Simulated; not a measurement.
Species: diborane(6), B2H6 with one electron removed (charge 1, multiplicity 2).

Give a relaxed geometry from B3LYP-D3(BJ)/def2-SVP.

the end point of this relaxation.
Bond lengths (Å): B1–B2 1.618, B1–H3 1.331, B1–H4 1.331, B1–H5 1.270, B1–H6 1.215, B2–H3 1.331, B2–H4 1.331, B2–H7 1.270, B2–H8 1.215. Bond angles (°): B2–B1–H3 52.6, B2–B1–H4 52.6, B2–B1–H5 104.0, B2–B1–H6 151.1, H3–B1–H4 97.7, H3–B1–H5 113.1, H3–B1–H6 114.2, H4–B1–H5 113.1, H4–B1–H6 114.2, H5–B1–H6 104.9, B1–B2–H3 52.6, B1–B2–H4 52.6, B1–B2–H7 104.0, B1–B2–H8 151.1, H3–B2–H4 97.7, H3–B2–H7 113.1, H3–B2–H8 114.2, H4–B2–H7 113.1, H4–B2–H8 114.2, H7–B2–H8 104.9, B1–H3–B2 74.8, B1–H4–B2 74.8.
